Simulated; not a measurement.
Species: MgCl₂, net charge 0, triplet state. 
Structure (B3LYP-D3(BJ)/def2-TZVP minimum search):
```xyz
3

Mg     0.7686     0.7465     1.0083
Cl     0.6906    -0.0195    -1.2697
Cl    -1.2331    -0.5074     0.5579
```
Charge 0, spin multiplicity 3.

Total electronic energies in hartree. Frozen core in correlated methods unless marked; unrestricted references for open shells; no spin-orbit coupling. No relativistic terms. CBS marks a two-point X^-3 extrapolation of the correlation energy; Hartree-Fock from the larger set.

```json
[
 {"level": "SVWN5/def2-TZVPD", "program": "unnamed code", "energy (Eh)": "-1116.62190"},
 {"level": "BLYP/def2-TZVPD", "program": "unnamed code", "energy (Eh)": "-1120.53411"},
 {"level": "PBE0/def2-TZVP", "program": "unnamed code", "energy (Eh)": "-1120.11605"},
 {"level": "BHLYP-D3(BJ)/def2-TZVPD", "program": "unnamed code + dftd3", "energy (Eh)": "[?]"},
 {"level": "LC-wPBE-D4/def2-TZVPD", "program": "unnamed code + dftd4", "energy (Eh)": "-1120.19176"},
 {"level": "wB97M-V/def2-TZVPD", "program": "unnamed code", "energy (Eh)": "[?]"},
 {"level": "B2GP-PLYP-D3(BJ)/def2-TZVPD", "program": "unnamed code + dftd3", "energy (Eh)": "[?]"},
 {"level": "B2PLYP-D4/def2-TZVPD", "program": "unnamed code + dftd4", "energy (Eh)": "-1120.15055"},
 {"level": "CCSD(T)/CBS(def2-TZVPP,def2-QZVPP)", "program": "unnamed code", "energy (Eh)": "-1119.2204"}
]
```

### Question
What belongs in the gaps?

### Answer

- BHLYP-D3(BJ)/def2-TZVPD, energy (Eh): -1120.52950
- wB97M-V/def2-TZVPD, energy (Eh): -1120.45973
- B2GP-PLYP-D3(BJ)/def2-TZVPD, energy (Eh): -1120.01876
